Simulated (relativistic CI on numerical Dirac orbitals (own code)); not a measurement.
Radial Dirac CI calculation of Tl⁴⁷⁺.

Command:

```sh
python run_levels.py task.json out
```

Input:

```
atom Tl  Z=81  charge=47  electrons=34
nucleus A=205  rms_radius_fm=5.4759
hamiltonian dirac-coulomb  breit=on  qed=on  c_scale=1
orbitals kli  potential=per-configuration
slater_scale 1
correlation none
mixing on
grid step=0.0125 r_max=3.1
scf mixing=0.4 start=green max_iterations=59 tolerance=0.05 node_fill=0.05
configurations
  [Ar] 3d10 4s2 4p4
  [Ar] 3d10 4s 4p5
end
```

Output:

```
SCF 1: [Ar] 3d10 4s2 4p4
 iter      energy (Ha)   residual   last orbital (Ha)
    1    -18517.283374   7.48e+00   -136.68865
    2    -18657.798810   4.23e+00   -116.90217
    3    -18721.361152   2.12e-01    -95.04939
    4    -18721.564321   1.36e-01    -95.19732
    5    -18721.639517   1.36e-03    -94.59820
SCF 2: [Ar] 3d10 4s 4p5
 iter      energy (Ha)   residual   last orbital (Ha)
    1    -18507.685284   7.49e+00   -136.68865
    2    -18648.978260   4.23e+00   -116.81927
    3    -18712.789740   2.12e-01    -94.90055
    4    -18712.993789   1.36e-01    -95.05661
    5    -18713.067844   1.43e-03    -94.45219
orbital energies (Ha): 3s -219.2401  3p1/2 -209.5228  3p3/2 -192.0049  3d3/2 -176.3990  3d5/2 -172.6124  4s -104.5894  4p1/2 -100.3490  4p3/2 -94.5982
configuration averages (Ha): Dirac-Coulomb, Breit, QED
  4s2 4p4                     -18721.639517   22.901396   16.299620
  4s 4p5                      -18713.067844   22.917382   16.234833
levels: no., configuration, term, J, E (cm-1), weight
   1 4s2 4p4                3P   2                0.0  0.69
   2 4s2 4p4                1S   0            87676.8  0.64
   3 4s2 4p4                3P   1          1221047.4  1.00
   4 4s2 4p4                1D   2          1265574.1  0.69
   5 4s 4p5                 3P*  2          2235753.1  1.00
   6 4s 4p5                 1P*  1          2386740.4  0.57
   7 4s2 4p4                3P   0          2523641.5  0.64
   8 4s 4p5                 3P*  0          3476453.6  1.00
   9 4s 4p5                 3P*  1          3571005.3  0.57
lowest total energy -18686.266541 Ha
end: converged
```

Against the reference input this run has: SCF tolerance 0.05. The reference run ends at -18686.265470 Ha with Breit and QED terms. The iteration limit was 59 against 150. This setting is bad on purpose; its numbers may not be properties of the ion.

Run time about 0.078 s of CPU on one thread of Neoverse-V1 (shared host).
